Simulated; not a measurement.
Ionisation ladder of plutonium, from Pu LXXXIX to Pu XCIV. Each ion is in the ground configuration listed by NIST, and IE = E(next ion) - E(this ion), with E = 0 for the bare nucleus. Method: Dirac Kohn-Sham, relativistic LDA (MacDonald-Vosko exchange, VWN5 correlation), spin-unpolarised, spherical densities, finite nucleus; open shells fill j = l - 1/2 first; Fermi nuclear charge, rms radius 5.8948 fm; computed with a radial shooting solver on a logarithmic mesh with Libxc functionals.

Pu LXXXIX: configuration [He] 2s2 2p2; IE, Delta-SCF (eV) 32829; -e(HOMO) (eV) 32549; HOMO 2p1/2; IE, NIST (eV) 32800; kind theory; error (eV) +29.2
Pu XC: configuration [He] 2s2 2p1; IE, Delta-SCF (eV) 33389; -e(HOMO) (eV) 33109; HOMO 2p1/2; IE, NIST (eV) 33400; kind theory; error (eV) -11.2
Pu XCI: configuration [He] 2s2; IE, Delta-SCF (eV) 34153; -e(HOMO) (eV) 33936; HOMO 2s1/2; IE, NIST (eV) 34100; kind theory; error (eV) +52.7
Pu XCII: configuration [He] 2s1; IE, Delta-SCF (eV) 34567; -e(HOMO) (eV) 34367; HOMO 2s1/2; IE, NIST (eV) 34626; kind theory; error (eV) -58.7
Pu XCIII: configuration [He]; IE, Delta-SCF (eV) 136361; -e(HOMO) (eV) 135354; HOMO 1s1/2; IE, NIST (eV) 136305; kind theory; error (eV) +55.7
Pu XCIV: configuration 1s1; IE, Delta-SCF (eV) 138338; -e(HOMO) (eV) 137368; HOMO 1s1/2; IE, NIST (eV) 138640; kind theory; error (eV) -301.8

Reference values: NIST Atomic Spectra Database (exp. = measured, semi-emp. = semi-empirical, theory = theoretical value adopted there). Errors are taken from the NIST values before rounding. The ionisation energy per charge of the ion left behind rises most, in proportion, at Pu XCIII ([He]), from 375.73 to 1466.2 eV. Spin polarisation and multiplet splitting are left out, so open shells lie too high by an amount that depends on their filling.

Beside tabulated values, note that spin-unpolarised runs miss the spin-polarisation part of the exchange energy of open shells.

Timing: 6 timed runs behind this took 0.02 to 0.03 s of wall time each (median 0.02 s), on one thread (processor not recorded).
